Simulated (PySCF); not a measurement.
**Relativistic terms along the 10-electron series**

Hartree-Fock calculated with PySCF 2.14 for the closed shells 1s1/2, 2s1/2, 2p1/2, 2p3/2, each ion in its own even-tempered s, p basis with a Gaussian nucleus. DC is four-component Dirac-Coulomb; Gaunt and Breit enter at first order (for levels, after relaxing the spinors in their mean field); X2C-1e keeps the bare 1/r₁₂; QED is absent.

Interval 2p3/2 − 2p1/2 (occupied levels) in eV:

```csv
ion,bare X2C-1e,screened X2C-1e,DC,DC+Breit,bare/DC+Breit,screened/DC+Breit
P⁵⁺,1.147,0.9934,0.9755,0.9290,1.235,1.069
Mn¹⁵⁺,12.06,11.09,10.97,10.68,1.129,1.038
Br²⁵⁺,53.28,50.18,49.85,48.90,1.090,1.026
Ag³⁷⁺,193.0,184.4,183.8,181.1,1.066,1.019
Ho⁵⁷⁺,923.2,893.1,892.6,882.3,1.046,1.012
Ir⁶⁷⁺,1739,1688,1690,1671,1.041,1.010
Ra⁷⁸⁺,3265,3176,3184,3151,1.036,1.008
No⁹²⁺,6840,6664,6696,6627,1.032,1.005
```

**Question.** Estimate the missing row, La⁴⁷⁺.

**Answer.** The calculation gives bare X2C-1e 449.7; screened X2C-1e 433.0; DC 432.1; DC+Breit 426.6; bare/DC+Breit 1.054; screened/DC+Breit 1.015.

The bare one-electron operator overshoots most at low Z (ratio 1.23 for P⁵⁺, 1.03 for No⁹²⁺), because the two-electron spin-orbit terms, set mainly by the inner electrons, fall against the nuclear term as σ/Z; here (ratio − 1) × Z is 3.5 for the first ion and 3.3 for the last. From Z = 25 to 102 the DC+Breit interval grows as Z to the power 4.57.

Timing: 9 timed runs behind this took 41 s to 2.2 min of wall time each (median 67 s), on one thread of various Arm Neoverse and Intel Xeon processors. The hosts were shared with other jobs.
